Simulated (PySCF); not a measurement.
# Heavy-atom effects in BiMe2(SMe), C$_{3}$H$_{9}$BiS

Geometry (Å), atoms numbered from 1 in this order:
```xyz
14

Bi    0.476    0.540    0.813
C     2.231    0.398   -0.616
H     2.868   -0.443   -0.311
H     2.805    1.336   -0.589
H     1.847    0.222   -1.629
C    -0.606    2.031   -0.515
H    -1.617    2.202   -0.123
H    -0.669    1.597   -1.522
H    -0.048    2.978   -0.543
S    -0.622   -1.488   -0.270
C    -1.523   -2.220    1.131
H    -0.856   -2.474    1.968
H    -1.970   -3.153    0.758
H    -2.334   -1.571    1.492
```

[PySCF integrals, density fitting: GIAO shieldings; PBE0/pcSseg-1 (x2c-TZVPall-2c with s functions decontracted on Bi, pcSseg-1 with s functions decontracted on S), gas phase, finite nuclei, structure from PBE0-D3(BJ)/def2-SVP]

Equivalent atoms are averaged.

Isotropic shieldings, SFX2C-1e:
```json
{"atoms": "Bi1", "σ (ppm)": "4457"}
{"atoms": "S10", "σ (ppm)": "584.8"}
{"atoms": "C2/C6", "σ (ppm)": "171.3"}
{"atoms": "C11", "σ (ppm)": "166.5"}
{"atoms": "H3/H4/H5/H7/H8/H9", "σ (ppm)": "30.38"}
{"atoms": "H12/H13/H14", "σ (ppm)": "29.22"}
```

**Question.** Give the shieldings of the two-component calculation and the changes.

**Answer.** 
| atoms | place against the nearest atom past Zn | spin change | σ, full (ppm) |
| --- | --- | --- | --- |
| Bi1 | itself | +4717 | 9174 |
| S10 | bonded | +47.8 | 632.6 |
| C2/C6 | bonded | -3.4 | 167.9 |
| C11 | 2 bonds away | +2.2 | 168.7 |
| H3/H4/H5/H7/H8/H9 | 2 bonds away | -0.69 | 29.70 |
| H12/H13/H14 | 3 bonds away | -0.47 | 28.75 |

Spin change: spin–orbit X2C less spin-free X2C; at a heavy nucleus it also holds the spin-dependent field terms, which shield all compounds of the element alike (a few ppm at F already). Among H and C the largest spin change is at C2/C6 (bonded): deshielded by 3.4 ppm, so its chemical shift rises against a spin-free estimate.

**Question.** How much does spin–orbit coupling lower the total energy, and what happens to the HOMO–LUMO gap?

**Answer.** With screened-nuclear spin–orbit coupling the energy falls by 729.8 eV, nearly all of it in the cores of the heavy atoms; the gap goes from 5.36 to 5.21 eV.

Of two timed runs behind this (inputs of 14 atoms), the shorter took 1.7 min of wall time and the longer 5.7 min, on one thread of Intel Xeon Platinum 8488C. The hosts were shared with other jobs, which can slow a run.
